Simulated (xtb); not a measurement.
Isomers of CH5InO, B3LYP-D3(BJ)/def2-TZVP minima; one conformer of each, the lowest of an xTB search, which can miss the lowest at this level.

A: [CH3][InH][OH]

B: C[O][InH2]

Run with xtb for the GFN methods. Each number belongs to the level named beside it.

Question: Rank these by electronic energy (lowest first), as GFN1-xTB gives it.

Answer: B (0.000 eV), A (0.439 eV)
